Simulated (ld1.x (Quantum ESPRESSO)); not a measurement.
**Scattering properties, TM potential for Mg**

Mg (Z = 12), norm-conserving Troullier–Martins (Kleinman–Bylander form), made with ld1.x (Quantum ESPRESSO) 7.5 (PBE, scalar-relativistic). Core [He], reference 2s2 2p6 3s2 3p0. Waves: 2s (bound): rc 0.65 bohr; 3d channel at 0.05 Ry: rc 0.60 bohr; 2p (bound): rc 0.75 bohr. Local part: the p channel. Core correction: none.

Occupied shells without a wave of their own: 3s. They enter only through the test configuration that unscreens the potential.

The phase is arctan(r·u′/u) with u = r·R(r), unwrapped; energies in Ry, scanned from -8 to 5 Ry. A pole is an energy at which the radial function vanishes at the test radius. The pseudo phase is shifted by a multiple of π to meet the all-electron one at the reference energy, and phase errors are pseudo minus all-electron; the curves can meet again beyond the range given. Levels narrower than the energy grid can be missing from the lists of poles.

| channel | radius (bohr) | reference energy (Ry) | poles, all-electron | poles, pseudo | unbroken range about the reference energy with phases within 0.05 rad | phase error 1 Ry above the reference energy (rad) |
| --- | --- | --- | --- | --- | --- | --- |
| s | 0.85 | -5.87 | 1.53 | 1.56 | the whole range | +0.000 |
| p | 0.85 | -3.43 | 1.97 | 2.11 | the whole range | +0.001 |
| d | 0.85 | 0.05 | none | none | the whole range | +0.000 |

Phases in the d channel:

```
E (Ry)  all-electron  pseudo
 -8.00         1.240   1.240
 -7.52         1.234   1.234
 -7.04         1.228   1.228
 -6.56         1.222   1.221
 -6.08         1.215   1.215
 -5.60         1.208   1.208
 -5.12         1.200   1.200
 -4.64         1.192   1.192
 -4.16         1.184   1.184
 -3.68         1.175   1.175
 -3.20         1.166   1.166
 -2.72         1.156   1.156
 -2.24         1.145   1.145
 -1.76         1.134   1.134
 -1.28         1.122   1.122
 -0.80         1.109   1.109
 -0.32         1.095   1.095
  0.16         1.079   1.079
  0.64         1.063   1.063
  1.12         1.045   1.045
  1.60         1.026   1.026
  2.08         1.004   1.004
  2.56         0.981   0.981
  3.04         0.955   0.955
  3.52         0.927   0.927
  4.00         0.895   0.895
  4.48         0.861   0.860
  4.96         0.821   0.821
```

The run behind this needed 0.94 s on one thread (processor not recorded).
